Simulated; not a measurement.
A set of 12 reactions (isomerisation), with CCSD(T)/CBS values in kJ/mol:

| reaction | ΔE |
| --- | --- |
| `N/C(F)=[CH]/[GeH3]` → `N[C]1(F)[CH2][GeH2]1` | 66.7 |
| `CC(C)(F)Cl` → `CC(Cl)CF` | 25.6 |
| `C=N[SiH](C)F` → `C[Si]1(F)CN1` | 62.5 |
| `BOC(O)[SiH3]` → `OCOB[SiH3]` | -7.5 |
| `[CH3][GeH2][NH][SiH3]` → `C[SiH2][NH][GeH3]` | -8.8 |
| `CB(O)[SiH2][AlH2]` → `BCO[SiH2][AlH2]` | 168.0 |
| `C=N[SiH](C)F` → `CN(C)[Si]F` | 61.4 |
| `C=C(N)OCF` → `CC(N)(F)C=O` | -63.0 |
| `N/C(F)=[CH]/[GeH3]` → `C=N[CH](F)[GeH3]` | 68.6 |
| `CO[SiH](N)S` → `CS[SiH](N)O` | -41.1 |
| `[AlH2][O]C[SiH2]S` → `C[SiH](S)[AlH][OH]` | -112.5 |
| `C[SiH](F)[InH2]` → `F[CH2][InH][SiH3]` | 252.4 |

Isolated molecules relaxed with PBE0-D4/def2-TZVP; ΔE leaves out vibrations. CCSD(T)/CBS is the MP2 limit (def2-TZVPP, def2-QZVPP) plus CCSD(T) − MP2 in def2-TZVPP, frozen cores. Double bonds are as drawn, so ΔE can hold a change between cis and trans. DFT in def2-TZVPP. B3LYP here is the variant with VWN-RPA as its local correlation; programs differ in this. Elements past krypton have def2 core potentials. For Ge, In outer-core shells are correlated without core-valence functions, which leaves a few kJ/mol of doubt a bond. Scalar relativity is left out up to krypton. Each species was taken in one conformer, which may not be the lowest. Close contacts that the SMILES don't draw, and that count in the energies: Al···S 2.63 Å in `C[SiH](S)[AlH][OH]`.

(1) Give the mean, mean absolute and largest difference (level minus CCSD(T)/CBS, kJ/mol) for: PBE-D4, r2SCAN-D4, PBE0-D4, ωB97X-V, ωB97M-V, B2PLYP, PBE0, B3LYP, MP2/def2-TZVPP, CCSD(T)/def2-TZVPP, HF/def2-QZVPP, SCS-MP2/def2-QZVPP, MP2/CBS(def2), CCSD/CBS(def2). (Estimate.)

The largest T1 diagnostic in the set is 0.014, for `OCOB[SiH3]` (customary mark 0.02).

CCSD(T)/CBS is a level of theory with its own doubt, and the functionals carry their triple-zeta basis error, so these figures describe this set and don't rank the functionals.

Results:

(1) The calculation gave: 
| level | mean | mean absolute | largest |
| --- | --- | --- | --- |
| PBE-D4 | -3.3 | 8.7 | -17.9 |
| r2SCAN-D4 | 1.8 | 6.4 | 11.4 |
| PBE0-D4 | -1.6 | 7.5 | -16.1 |
| ωB97X-V | 0.1 | 4.4 | 10.4 |
| ωB97M-V | 0.7 | 4.5 | -9.1 |
| B2PLYP | 3.0 | 4.5 | 14.7 |
| PBE0 | -1.4 | 7.7 | -15.9 |
| B3LYP | 3.4 | 6.8 | 19.0 |
| MP2/def2-TZVPP | 1.2 | 3.0 | 7.3 |
| CCSD(T)/def2-TZVPP | 1.0 | 3.0 | 8.6 |
| HF/def2-QZVPP | 11.8 | 19.1 | 50.7 |
| SCS-MP2/def2-QZVPP | 1.9 | 4.6 | -10.4 |
| MP2/CBS(def2) | 0.3 | 4.8 | 10.3 |
| CCSD/CBS(def2) | 0.8 | 2.0 | -5.1 |

Wall-clock times of runs on species here (10 to 13 atoms): PBE-D4/def2-TZVPP single point (22 runs), 1.2 to 3.9 s each; r2SCAN-D4/def2-TZVPP single point (22 runs), 1.7 to 8 s each; B97M-V/def2-TZVPP single point (14 runs), 2.9 to 15 s each; wB97M-V/def2-TZVPP single point (22 runs), 4.2 to 18 s each; PBE0-D4/def2-TZVP relaxation (22 runs), 11 s to 1.7 min each; CCSD(T)/def2-TZVPP single point (22 runs), 57 s to 5.7 min each. They ran on 4 threads of various AMD EPYC, Arm Neoverse and Intel Xeon processors. The hosts were shared with other jobs. The program was a development build.
